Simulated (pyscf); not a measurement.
## Hydrogen shift: •O–GaH–OH -> [HO–Ga–OH]•

Gas phase, doublet surface, charge 0. Bonds broken: Ga2–H4. Bonds formed: O3–H4. Optimised with ωB97X-D3(BJ)/def2-SVP in PySCF. MP2 and CC: frozen core, UHF for open shells. ΔMP2 is the change of the MP2 total energy from the triple- to the quadruple-zeta basis.

Transition state (Å):

```xyz
5

O      1.7789    -0.9508    -0.2959
Ga     0.1633    -0.2560    -0.4519
O     -0.7013     1.2261    -0.8442
H     -1.4679    -0.0788    -0.4650
H      1.8022    -1.8807    -0.0404
```

One imaginary mode, 1428i cm⁻¹; descent along it reached the two sides named, in the forms told below.

```tsv
bond	change	reactant side (Å)	saddle	product side
Ga2–H4	breaks	1.549	1.641	2.364
O3–H4	forms	2.9	1.560	0.964
```

Electronic energies relative to the reactant's lowest minimum found (kcal/mol):

```csv
level,barrier,reaction energy,reverse barrier
ωB97X-D3(BJ)/def2-TZVP,25.8,-34.6,60.5
PBE/def2-TZVP,13.5,-40.1,53.7
r²SCAN/def2-TZVP,19.9,-36.7,56.6
B3LYP-D3(BJ)/def2-TZVP,22.2,-36.7,58.9
PBE0-D3(BJ)/def2-TZVP,21.9,-37.5,59.4
M06-2X/def2-TZVP,25.9,-40.7,66.7
ωB97M-D3(BJ)/def2-TZVP,24.6,-37.3,61.9
HF/def2-TZVP,46.8,-20.9,67.7
MP2/def2-QZVPP,27.1,-46.0,73.1
CCSD/def2-TZVPP,27.5,-35.7,63.2
CCSD(T)/def2-TZVPP,23.9,-37.4,61.3
CCSD(T)/def2-TZVPP + ΔMP2(QZVPP),23.3,-38.1,61.4
```

With CCSD(T)/def2-TZVPP + ΔMP2(QZVPP) energies and thermal terms (ideal gas, 1 atm, RRHO with modes under 100 cm⁻¹ raised to 100, one conformer, R ln 2 for chiral ones without a mode under 150 cm⁻¹), in kcal/mol:

```
T (K)   ΔH‡   ΔG‡     ΔH     ΔG
-----  ----  ----  -----  -----
298    21.7  21.6  -35.7  -35.9
600    21.3  21.7  -35.7  -36.1
900    20.9  21.9  -35.8  -36.3
1200   20.4  22.4  -36.0  -36.4
```

On the reactant side the descent ends in a point that may be a rotor saddle (no frequency run), 1.1 kcal/mol over the lowest minimum found and 24.7 kcal/mol under the saddle at ωB97X-D3(BJ)/def2-TZVP. On the product side the descent ends in a form slightly lower in energy, at the same level, than the product minimum used in the tables, so the reaction energies and reverse barriers don't refer to the lowest product form found. This is the saddle that the search found; another between the same sides may lie lower. The CCSD(T) − MP2 part came from the unnamed code, without density fitting, on the same reference. The frozen core leaves the outer d or s,p core shells of the metals and heavy elements correlated in the MP2 and CC values, and def2-TZVPP describes them poorly, which can shift differences by a few kcal/mol. Elements up to Kr have no core potential and no relativistic terms here.
